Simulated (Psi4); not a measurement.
Calculation: Psi4 1.11 with SAPT0/jun-cc-pVDZ, frozen core.

Psi4 input:

```
molecule {
0 1
C 0.75498605 0.08224401 -0.07475299
C -0.75498582 -0.08224410 0.07475267
H 1.23693952 -0.86962864 -0.30649646
H 1.00067374 0.78002103 -0.87774249
H 1.20542599 0.46467449 0.84334101
H -1.20543902 -0.46460265 -0.84336451
H -1.00067143 -0.78008047 0.87769049
H -1.23692903 0.86961633 0.30657228
--
0 1
F 1.10813473 -1.67215281 2.98406140
F 1.25277939 -2.70948020 2.06036189
units angstrom
symmetry c1
no_reorient
no_com
}
set basis jun-cc-pvdz
set scf_type df
set freeze_core true
energy('sapt0')
```

Part of the output:

```
    SAPT Results
  --------------------------------------------------------------------------------------------------------
    Electrostatics                 -0.26980558 [mEh]      -0.16930556 [kcal/mol]      -0.70837446 [kJ/mol]
      Elst10,r                     -0.26980558 [mEh]      -0.16930556 [kcal/mol]      -0.70837446 [kJ/mol]

    Exchange                        0.88254836 [mEh]       0.55380746 [kcal/mol]       2.31713041 [kJ/mol]
      Exch10                        0.88254836 [mEh]       0.55380746 [kcal/mol]       2.31713041 [kJ/mol]
      Exch10(S^2)                   0.88231370 [mEh]       0.55366021 [kcal/mol]       2.31651431 [kJ/mol]

    Induction                      -0.02927791 [mEh]      -0.01837217 [kcal/mol]      -0.07686915 [kJ/mol]
      Ind20,r                      -0.22267919 [mEh]      -0.13973330 [kcal/mol]      -0.58464413 [kJ/mol]
      Exch-Ind20,r                  0.22809600 [mEh]       0.14313240 [kcal/mol]       0.59886595 [kJ/mol]
      delta HF,r (2)               -0.03469472 [mEh]      -0.02177126 [kcal/mol]      -0.09109097 [kJ/mol]

    Dispersion                     -0.76330322 [mEh]      -0.47898000 [kcal/mol]      -2.00405232 [kJ/mol]
      Disp20                       -0.81016740 [mEh]      -0.50838772 [kcal/mol]      -2.12709421 [kJ/mol]
      Exch-Disp20                   0.04686418 [mEh]       0.02940772 [kcal/mol]       0.12304188 [kJ/mol]
      Disp20 (SS)                  -0.40508370 [mEh]      -0.25419386 [kcal/mol]      -1.06354710 [kJ/mol]
      Disp20 (OS)                  -0.40508370 [mEh]      -0.25419386 [kcal/mol]      -1.06354710 [kJ/mol]
      Exch-Disp20 (SS)              0.02518265 [mEh]       0.01580235 [kcal/mol]       0.06611705 [kJ/mol]
      Exch-Disp20 (OS)              0.02168152 [mEh]       0.01360536 [kcal/mol]       0.05692483 [kJ/mol]

  Total HF                          0.58346487 [mEh]       0.36612973 [kcal/mol]       1.53188680 [kJ/mol]
  Total SAPT0                      -0.17983835 [mEh]      -0.11285027 [kcal/mol]      -0.47216553 [kJ/mol]
```
